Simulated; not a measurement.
Reactions of BrH4InOSSi, SMILES `[SiH3][O][In]([SH])[Br]`.

Gas-phase electronic energies from the program, PBE0-D4/def2-TZVP geometries. CBS: MP2 limit from def2 TZ/QZ plus the TZ coupled-cluster correction, frozen cores. def2 core potentials past Kr. For Br, In, Se outer-core shells are correlated without core-valence functions, which leaves a few kJ/mol of doubt a bond. Scalar relativity is left out up to krypton. Each species was taken in one conformer, which may not be the lowest.

**Question.** Order these by ΔE at CCSD(T)/CBS, lowest first. (Best estimate.)
A. `[SiH3][O][In]([SH])[Br]` + `CCB(O)S` → `[OH][In]([SH])[Br]` + `CCB(S)O[SiH3]`
B. `[SiH3][O][In]([SH])[Br]` + `N[SiH2][SeH]` → `N[SiH2][Se][SiH3]` + `[OH][In]([SH])[Br]`
C. `[SiH3][O][In]([SH])[Br]` + `CC(O)O` → `CC(O)O[SiH3]` + `[OH][In]([SH])[Br]`
D. `[SiH3][O][In]([SH])[Br]` + `[CH3][Zn][N](C)C` → `[CH3][In]([SH])[Br]` + `C[N](C)[Zn][O][SiH3]`

**Answer.** D (-24.0 kJ/mol), A (+16.1 kJ/mol), C (+25.8 kJ/mol), B (+34.4 kJ/mol).

Largest T1 diagnostic: 0.015, for `C[N](C)[Zn][O][SiH3]`.

Wall-clock times of runs on species here: PBE0-D4/def2-TZVP vibrational analysis (6 runs), 2 to 5 min each. They ran on 2 to 4 threads of AMD EPYC 7R13 or Arm Neoverse V1 (where recorded), plus one NVIDIA H100 GPU for 2 of the runs. Some shared hosts and GPUs; development build.
